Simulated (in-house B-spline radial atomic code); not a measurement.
Ionisation energies along the 24-electron series, configuration [Ar] 3d6, as differences of self-consistent energies. NIST's values go from ground level to ground level; the uncertainty of those that are theory runs from under 0.1 % in few-electron ions to several per cent in heavy many-electron ones. Computed with a B-spline radial code for spherical atoms: non-relativistic Hartree-Fock, average of the configuration, point nuclei.

This level leaves out relativity, spin-orbit splitting included, which matters for heavy ions.

```json
{"ion": "Rn62+", "configuration after": "[Ar] 3d5", "ionisation energy (eV)": "6828.1", "IE/(q+1)² (eV)": "1.7204", "-ε less Coulomb ΔSCF (eV)": "2.9375", "tabulated value (eV)": "6807", "tabulated kind": "tabulated theory", "computed minus tabulated (eV)": "21"}
{"ion": "Fr63+", "configuration after": "[Ar] 3d5", "ionisation energy (eV)": "7034.0", "IE/(q+1)² (eV)": "1.7173", "-ε less Coulomb ΔSCF (eV)": "2.9387", "tabulated value (eV)": "7013", "tabulated kind": "tabulated theory", "computed minus tabulated (eV)": "21"}
{"ion": "Ra64+", "configuration after": "[Ar] 3d5", "ionisation energy (eV)": "7243.0", "IE/(q+1)² (eV)": "1.7143", "-ε less Coulomb ΔSCF (eV)": "2.9397", "tabulated value (eV)": "7222", "tabulated kind": "tabulated theory", "computed minus tabulated (eV)": "21"}
{"ion": "Ac65+", "configuration after": "[Ar] 3d5", "ionisation energy (eV)": "7454.9", "IE/(q+1)² (eV)": "1.7114", "-ε less Coulomb ΔSCF (eV)": "2.9408", "tabulated value (eV)": "7430", "tabulated kind": "tabulated theory", "computed minus tabulated (eV)": "25"}
{"ion": "Th66+", "configuration after": "[Ar] 3d5", "ionisation energy (eV)": "7669.9", "IE/(q+1)² (eV)": "1.7086", "-ε less Coulomb ΔSCF (eV)": "2.9418", "tabulated value (eV)": "7650", "tabulated kind": "tabulated theory", "computed minus tabulated (eV)": "20"}
{"ion": "Pa67+", "configuration after": "[Ar] 3d5", "ionisation energy (eV)": "7887.9", "IE/(q+1)² (eV)": "1.7059", "-ε less Coulomb ΔSCF (eV)": "2.9429", "tabulated value (eV)": "7870", "tabulated kind": "tabulated theory", "computed minus tabulated (eV)": "18"}
{"ion": "U68+", "configuration after": "[Ar] 3d5", "ionisation energy (eV)": "8109.0", "IE/(q+1)² (eV)": "1.7032", "-ε less Coulomb ΔSCF (eV)": "2.9438", "tabulated value (eV)": "8090", "tabulated kind": "tabulated theory", "computed minus tabulated (eV)": "19"}
{"ion": "Np69+", "configuration after": "[Ar] 3d5", "ionisation energy (eV)": "8333.0", "IE/(q+1)² (eV)": "1.7006", "-ε less Coulomb ΔSCF (eV)": "2.9448", "tabulated value (eV)": "8310", "tabulated kind": "tabulated theory", "computed minus tabulated (eV)": "23"}
{"ion": "Pu70+", "configuration after": "[Ar] 3d5", "ionisation energy (eV)": "8560.1", "IE/(q+1)² (eV)": "1.6981", "-ε less Coulomb ΔSCF (eV)": "2.9458", "tabulated value (eV)": "8540", "tabulated kind": "tabulated theory", "computed minus tabulated (eV)": "20"}
{"ion": "Am71+", "configuration after": "[Ar] 3d5", "ionisation energy (eV)": "8790.2", "IE/(q+1)² (eV)": "1.6956", "-ε less Coulomb ΔSCF (eV)": "2.9467", "tabulated value (eV)": "8770", "tabulated kind": "tabulated theory", "computed minus tabulated (eV)": "20"}
{"ion": "Cm72+", "configuration after": "[Ar] 3d5", "ionisation energy (eV)": "9023.4", "IE/(q+1)² (eV)": "1.6933", "-ε less Coulomb ΔSCF (eV)": "2.9476", "tabulated value (eV)": "9000", "tabulated kind": "tabulated theory", "computed minus tabulated (eV)": "23"}
{"ion": "Bk73+", "configuration after": "[Ar] 3d5", "ionisation energy (eV)": "9259.5", "IE/(q+1)² (eV)": "1.6909", "-ε less Coulomb ΔSCF (eV)": "2.9485", "tabulated value (eV)": "9240", "tabulated kind": "tabulated theory", "computed minus tabulated (eV)": "20"}
{"ion": "Cf74+", "configuration after": "[Ar] 3d5", "ionisation energy (eV)": "9498.7", "IE/(q+1)² (eV)": "1.6887", "-ε less Coulomb ΔSCF (eV)": "2.9493", "tabulated value (eV)": "9480", "tabulated kind": "tabulated theory", "computed minus tabulated (eV)": "19"}
{"ion": "Es75+", "configuration after": "[Ar] 3d5", "ionisation energy (eV)": "9740.9", "IE/(q+1)² (eV)": "1.6864", "-ε less Coulomb ΔSCF (eV)": "2.9502", "tabulated value (eV)": "9720", "tabulated kind": "tabulated theory", "computed minus tabulated (eV)": "21"}
{"ion": "Fm76+", "configuration after": "[Ar] 3d5", "ionisation energy (eV)": "9986.2", "IE/(q+1)² (eV)": "1.6843", "-ε less Coulomb ΔSCF (eV)": "2.951", "tabulated value (eV)": "9970", "tabulated kind": "tabulated theory", "computed minus tabulated (eV)": "16"}
{"ion": "Md77+", "configuration after": "[Ar] 3d5", "ionisation energy (eV)": "10234.4", "IE/(q+1)² (eV)": "1.6822", "-ε less Coulomb ΔSCF (eV)": "2.9518", "tabulated value (eV)": "10220", "tabulated kind": "tabulated theory", "computed minus tabulated (eV)": "14"}
{"ion": "No78+", "configuration after": "[Ar] 3d5", "ionisation energy (eV)": "10485.7", "IE/(q+1)² (eV)": "1.6801", "-ε less Coulomb ΔSCF (eV)": "2.9526", "tabulated value (eV)": "10470", "tabulated kind": "tabulated theory", "computed minus tabulated (eV)": "16"}
{"ion": "Lr79+", "configuration after": "[Ar] 3d5", "ionisation energy (eV)": "10740.0", "IE/(q+1)² (eV)": "1.6781", "-ε less Coulomb ΔSCF (eV)": "2.9534", "tabulated value (eV)": "10720", "tabulated kind": "tabulated theory", "computed minus tabulated (eV)": "20"}
{"ion": "Rf80+", "configuration after": "[Ar] 3d5", "ionisation energy (eV)": "10997.4", "IE/(q+1)² (eV)": "1.6762", "-ε less Coulomb ΔSCF (eV)": "2.9542", "tabulated value (eV)": "10980", "tabulated kind": "tabulated theory", "computed minus tabulated (eV)": "17"}
{"ion": "Db81+", "configuration after": "[Ar] 3d5", "ionisation energy (eV)": "11257.7", "IE/(q+1)² (eV)": "1.6743", "-ε less Coulomb ΔSCF (eV)": "2.9549", "tabulated value (eV)": "11240", "tabulated kind": "tabulated theory", "computed minus tabulated (eV)": "18"}
{"ion": "Sg82+", "configuration after": "[Ar] 3d5", "ionisation energy (eV)": "11521.1", "IE/(q+1)² (eV)": "1.6724", "-ε less Coulomb ΔSCF (eV)": "2.9557", "tabulated value (eV)": "11510", "tabulated kind": "tabulated theory", "computed minus tabulated (eV)": "11"}
{"ion": "Bh83+", "configuration after": "[Ar] 3d5", "ionisation energy (eV)": "11787.5", "IE/(q+1)² (eV)": "1.6706", "-ε less Coulomb ΔSCF (eV)": "2.9564", "tabulated value (eV)": "11780", "tabulated kind": "tabulated theory", "computed minus tabulated (eV)": "8"}
{"ion": "Hs84+", "configuration after": "[Ar] 3d5", "ionisation energy (eV)": "12057.0", "IE/(q+1)² (eV)": "1.6688", "-ε less Coulomb ΔSCF (eV)": "2.9571", "tabulated value (eV)": "12040", "tabulated kind": "tabulated theory", "computed minus tabulated (eV)": "17"}
```

Time and hardware: 46 timed runs behind this took 0.03 to 0.13 s of wall time each (median 0.05 s), on one thread (processor not recorded).
